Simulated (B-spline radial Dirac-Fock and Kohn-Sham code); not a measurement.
Binding energies of Rn²²⁺

System: radon as Rn²²⁺ in the configuration [Kr] 4d10 4f14 5s2 5p2; nuclear rms radius 5.6915 fm (A = 222).

Level of theory: relaxed Dirac-Fock hole states (ΔSCF) with Breit and QED corrections and a finite nucleus; a radial finite-basis atomic code. No correlation. Energies are counted from the vacuum level.

All terms are in eV, carry their sign (relaxation lowers the binding energy) and add up to the binding energy; ⟨r⟩ is the mean radius of the orbital in the initial state.

| subshell | −ε (Koopmans) | relaxation | Breit | QED | binding energy | ⟨r⟩ (bohr) |
| --- | --- | --- | --- | --- | --- | --- |
| 1s | 99629.4 | -86.31 | -379.94 | -201.80 | 98961.3 | 0.015 |
| 2s | 18741.3 | -47.43 | -45.63 | -32.01 | 18616.2 | 0.062 |
| 2p1/2 | 18022.4 | -52.65 | -75.37 | -1.55 | 17892.8 | 0.051 |
| 2p3/2 | 15266.5 | -47.88 | -42.34 | -3.86 | 15172.4 | 0.060 |
| 3s | 5069.0 | -22.60 | -8.94 | -7.53 | 5029.9 | 0.162 |
| 3p1/2 | 4744.8 | -23.95 | -15.07 | -0.58 | 4705.2 | 0.153 |
| 3p3/2 | 4113.1 | -21.41 | -7.93 | -1.01 | 4082.7 | 0.170 |
| 3d3/2 | 3594.0 | -24.62 | -6.77 | 0.54 | 3563.2 | 0.147 |
| 3d5/2 | 3462.7 | -23.75 | -4.49 | 0.20 | ? | 0.153 |
| 4s | 1638.9 | -5.85 | -2.16 | -1.96 | 1628.9 | 0.355 |
| 4p1/2 | 1494.2 | -5.99 | -3.60 | -0.11 | 1484.5 | 0.355 |
| 4p3/2 | 1331.7 | -4.83 | -1.74 | -0.23 | 1324.9 | 0.387 |
| 4d3/2 | 1098.3 | -5.02 | -1.25 | 0.15 | 1092.2 | 0.387 |
| 4d5/2 | 1067.5 | -4.67 | -0.72 | 0.07 | 1062.2 | 0.397 |
| 4f5/2 | 762.6 | -5.17 | -0.17 | 0.13 | 757.3 | 0.390 |
| 4f7/2 | 755.1 | -4.98 | 0.07 | 0.10 | 750.2 | 0.395 |
| 5s | 686.3 | -0.57 | -0.62 | -0.54 | 684.6 | 0.716 |
| 5p | 603.3 | -0.44 | -0.64 | -0.05 | 602.1 | 0.791 |

**Question.** Which binding energy belongs in the row of 3d5/2?

**Answer.** 3434.7 eV, the sum of the terms in that row (to rounding).

For the deepest level, K (1s), the Breit terms make up -0.384 % of the binding energy, QED -0.204 % and orbital relaxation -0.087 %.

Going to the tabulated ground configuration of the next ion removes an electron from O2,3 (5p), computed at 602.1 eV. NIST lists 640 ± 30 eV as the ionisation energy of this species (theoretical), +37.88 eV from the computed value. Where a p, d or f shell is open in either ion the computed value averages over both j values and all terms, while the table refers to the lowest levels; that difference holds spin-orbit splitting (largest in heavy or highly charged ions), term energies where several electrons share open shells, and correlation, and it can reach 10 % or more.
